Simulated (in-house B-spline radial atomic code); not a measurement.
Successive ionisation energies of moscovium; each step leads to the configuration of the next row (after the last: [Xe] 4f14 5d3/2(4) 5d5/2(5)). Dirac energy differences include first-order Breit, QED and recoil terms. NIST's values go from ground level to ground level; the uncertainty of those that are theory runs from under 0.1 % in few-electron ions to several per cent in heavy many-electron ones. Computed with a B-spline radial code for spherical atoms: Dirac-Hartree-Fock, jj configuration that fills j = l - 1/2 first, finite nuclei.

For ions that NIST doesn't list, the configuration is carried over from the isoelectronic series.

A number in brackets counts the electrons of a j subshell.

```
  ion                configuration  ionisation energy (eV)  highest orbital  largest mean radius (bohr)
Mc33+  [Xe] 4f14 5d10 5f5/2(2) 6s2                   991.7            6s1/2                     0.73551
Mc34+  [Xe] 4f14 5d10 5f5/2(1) 6s2                       ?                ?                           ?
Mc35+  [Xe] 4f14 5d10 5f5/2(1) 6s1                  1032.0            6s1/2                     0.72544
Mc36+      [Xe] 4f14 5d10 5f5/2(1)                       ?                ?                           ?
Mc37+               [Xe] 4f14 5d10                  1364.3            5d5/2                     0.52001
```

(1) Fill in the row of Mc34+.

(2) Fill in the row of Mc36+.

Results:

(1) ionisation energy (eV): 999.4; highest orbital: 6s1/2; largest mean radius (bohr): 0.72979.

(2) ionisation energy (eV): 1103.6; highest orbital: 5f5/2; largest mean radius (bohr): 0.54058.

Run times: 6 timed runs behind this needed 0.84 to 1.3 s of wall time each (median 1.2 s), on one thread (processor not recorded).
